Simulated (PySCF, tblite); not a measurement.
Compound: C₄H₉AlOS.
SMILES with atom numbers: `[O:1]=[CH:2][CH2:3][S@+:4]1[CH2:5][CH2:6][AlH2-:7]1` (hydrogens: H8 on C2; H9, H10 on C3; H11, H12 on C5; H13, H14 on C6; H15, H16 on Al7)

Jobs on this species (16 atoms, 70 electrons) with PySCF (density fitting) and tblite. Hardware of each: Arm Neoverse N1, one thread, no GPU (shared host). Other jobs ran on the host; a repeat could differ by tens of per cent or more.

```
level and settings                                                                                                work  basis functions  SCF cycles  wall time
          GFN2-xTB                                                                                   L-BFGS relaxation                –           –          –
    PBE0/def2-SVPD                                   8 singlets by full TDDFT, 3 Tamm–Dancoff triplets, polarisability              226          14       78 s
     PBE0/pcSseg-1  shieldings, ring-centre shieldings, charges and field gradients, density and orbital grids written              178          14       61 s
          GFN2-xTB                                                                       Hessian by finite differences                –           –          –
```

Question: Fill in the missing figures.

Answer: 
